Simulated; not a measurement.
Species: Fr IV. Configuration: [Hg] 6p4 (the NIST ground configuration).

All-electron calculation, non-relativistic Kohn-Sham, SOGGA, spin-polarised, spherical densities, point nucleus; open shells are filled with parallel spins first (spin-orbit coupling, left out, can overturn this in heavy ions); relativity is left out, which matters for an element this heavy. Program: a radial shooting solver on a logarithmic mesh with Libxc functionals.

Energy parts (hartree):
part                       energy
total                 -22472.0812
kinetic                22467.3005
electron-nucleus      -53300.4907
Hartree                 8752.9068
exchange-correlation    -391.7977

Orbitals (lengths in bohr, moments of r in powers of bohr):
\begin{tabular}{lrrrr}
orbital & occ. & eigenvalue (hartree) & <r^4> & <r^2> \\ \hline
1s up & 1 & -3285.422 & 4.111e-07 & 0.0004041 \\
1s down & 1 & -3285.420 & 4.111e-07 & 0.0004041 \\
2s up & 1 & -562.8660 & 0.00006499 & 0.006234 \\
2s down & 1 & -562.8650 & 0.00006499 & 0.006234 \\
2p up & 3 & -543.4487 & 0.00004042 & 0.004584 \\
2p down & 3 & -543.4470 & 0.00004042 & 0.004584 \\
3s up & 1 & -138.9803 & 0.002134 & 0.03794 \\
3s down & 1 & -138.9791 & 0.002134 & 0.03794 \\
3p up & 3 & -129.6007 & 0.001863 & 0.03472 \\
3p down & 3 & -129.5992 & 0.001863 & 0.03472 \\
3d up & 5 & -112.0676 & 0.001207 & 0.02643 \\
3d down & 5 & -112.0661 & 0.001207 & 0.02643 \\
4s up & 1 & -33.87960 & 0.04351 & 0.1748 \\
4s down & 1 & -33.87728 & 0.04350 & 0.1748 \\
4p up & 3 & -29.65371 & 0.04549 & 0.1767 \\
4p down & 3 & -29.65122 & 0.04548 & 0.1767 \\
4d up & 5 & -21.80488 & 0.04944 & 0.1789 \\
4d down & 5 & -21.80228 & 0.04943 & 0.1789 \\
4f up & 7 & -11.03174 & 0.05827 & 0.1787 \\
4f down & 7 & -11.02904 & 0.05824 & 0.1787 \\
5s up & 1 & -7.49725 & 0.8738 & 0.7868 \\
5s down & 1 & -7.49104 & 0.8716 & 0.7863 \\
5p up & 3 & -5.95795 & 1.112 & 0.8782 \\
5p down & 3 & -5.95129 & 1.106 & 0.8767 \\
5d up & 5 & -3.34013 & 2.159 & 1.183 \\
5d down & 5 & -3.32955 & 2.117 & 1.175 \\
6s up & 1 & -1.76467 & 22.84 & 4.024 \\
6s down & 1 & -1.70777 & 22.86 & 4.012 \\
6p up & 3 & -1.35596 & 36.30 & 5.035 \\
6p down & 1 & -1.29690 & 37.32 & 5.079 \\
6d up & 0 & -0.76490 & 116.8 & 8.877 \\
5f up & 0 & -0.74191 & 33.01 & 4.108 \\
6d down & 0 & -0.71656 & 131.1 & 9.359 \\
5f down & 0 & -0.70132 & 33.25 & 4.057 \\
7s up & 0 & -0.64155 & 413.1 & 17.38 \\
7s down & 0 & -0.61926 & 441.3 & 17.94 \\
\end{tabular}

The highest occupied level is 6p down at -35.290 eV. The spin density at the nucleus is -1.196 e/bohr^3 (1s -0.147, 2s 0.021, 3s 0.032, 4s -0.017, 5s 0.036, 6s -1.121). For comparison, the ionisation energy in NIST's Atomic Spectra Database is 39 eV (theoretical). In exact Kohn-Sham theory the highest level is minus the ionisation energy, but local and semilocal functionals leave it too shallow, through self-interaction and a potential that decays too fast; potentials with the right tail come closer.

The run behind this took 0.39 s (wall time) on one thread (processor not recorded).
